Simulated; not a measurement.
All-electron atom: Bk83+ in [Ne] 3s2 3p2.

Method: Dirac Kohn-Sham, Slater X-alpha with alpha = 0.72, spin-unpolarised, spherical densities, finite nucleus; open shells are shared between the two j in proportion to 2j + 1; Fermi nuclear charge, rms radius 5.82 fm (estimated from 0.836 A^(1/3) + 0.57 fm); computed with a radial shooting solver on a logarithmic mesh with Libxc functionals.

Energy parts (eV):
part                   energy
total              -612871.19
kinetic             823330.11
electron-nucleus  -1473874.46
Hartree              43943.27
exchange             -6270.11

Orbitals (lengths in bohr, moments of r in powers of bohr; <r^-3> diverges for s and p1/2; r(max) is where P^2 peaks):
orbital      occ.  eigenvalue (eV)      <r^2>    r(max)  <r^-3>
1s1/2           2        -140044.0  0.0002248  0.007363       -
2s1/2           2        -33079.22   0.003211   0.04449       -
2p1/2           2        -32383.89   0.002173   0.03116       -
2p3/2           4        -27265.25   0.003272   0.04061   44180
3s1/2           2        -13331.29    0.01857    0.1213       -
3p1/2    0.666667        -13077.25    0.01626    0.1111       -
3p3/2     1.33333        -11671.43    0.02074    0.1276   13450

The highest occupied level is 3p3/2 at -11671.4 eV. The density falls to 0.001 e/bohr^3 at r = 0.41 bohr. For comparison, the ionisation energy in NIST's Atomic Spectra Database is 13090 eV (theoretical). In exact Kohn-Sham theory the highest level is minus the ionisation energy, but local and semilocal functionals leave it too shallow, through self-interaction and a potential that decays too fast; potentials with the right tail come closer. The electron density at the nucleus is 9.346e+06 e/bohr^3.

Beside tabulated values, note that spin-unpolarised runs miss the spin-polarisation part of the exchange energy of open shells.

Cost: the calculation behind this took 0.04 s (wall time) on one thread (processor not recorded).
